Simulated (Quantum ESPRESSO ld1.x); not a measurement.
Po19+, 65 electrons, occupied as [Kr] 4d10 4f14 5s2 5p3. All-electron calculation, Dirac Kohn-Sham, BLYP, spin-unpolarised, spherical densities, point nucleus; open shells are shared between the two j in proportion to 2j + 1. Program: ld1.x of Quantum ESPRESSO 7.5.

Unscreened Slater integrals over Kohn-Sham orbitals (hartree). Large and small components are both included.

\begin{tabular}{lr}
integral & value \\ \hline
F0(5p3/2,5p3/2) & 1.0705 \\
F2(5p3/2,5p3/2) & 0.58048 \\
F0(5p3/2,5p1/2) & 1.1062 \\
G2(5p3/2,5p1/2) & 0.58007 \\
F0(5p3/2,5s1/2) & 1.1231 \\
G1(5p3/2,5s1/2) & 0.74080 \\
F0(5p3/2,4f7/2) & 1.3062 \\
F2(5p3/2,4f7/2) & 0.42676 \\
G2(5p3/2,4f7/2) & 0.13949 \\
G4(5p3/2,4f7/2) & 0.12747 \\
F0(5p3/2,4f5/2) & 1.3091 \\
F2(5p3/2,4f5/2) & 0.42278 \\
G2(5p3/2,4f5/2) & 0.13647 \\
G4(5p3/2,4f5/2) & 0.12501 \\
F0(5p1/2,5p1/2) & 1.1481 \\
F0(5p1/2,5s1/2) & 1.1679 \\
G1(5p1/2,5s1/2) & 0.81115 \\
F0(5p1/2,4f7/2) & 1.3831 \\
G4(5p1/2,4f7/2) & 0.15520 \\
F0(5p1/2,4f5/2) & 1.3864 \\
G2(5p1/2,4f5/2) & 0.17196 \\
F0(5s1/2,5s1/2) & 1.1893 \\
F0(5s1/2,4f7/2) & 1.4213 \\
G3(5s1/2,4f7/2) & 0.18029 \\
F0(5s1/2,4f5/2) & 1.4248 \\
G3(5s1/2,4f5/2) & 0.17634 \\
F0(4f7/2,4f7/2) & 2.1700 \\
F2(4f7/2,4f7/2) & 1.1088 \\
F4(4f7/2,4f7/2) & 0.71335 \\
F6(4f7/2,4f7/2) & 0.51857 \\
F0(4f7/2,4f5/2) & 2.1836 \\
F2(4f7/2,4f5/2) & 1.1146 \\
F4(4f7/2,4f5/2) & 0.71681 \\
G2(4f7/2,4f5/2) & 1.1071 \\
G4(4f7/2,4f5/2) & 0.71222 \\
G6(4f7/2,4f5/2) & 0.51775 \\
F0(4f5/2,4f5/2) & 2.1975 \\
F2(4f5/2,4f5/2) & 1.1207 \\
F4(4f5/2,4f5/2) & 0.72056 \\
\end{tabular}

Cost: the run behind this took 1.3 s on one thread (processor not recorded).
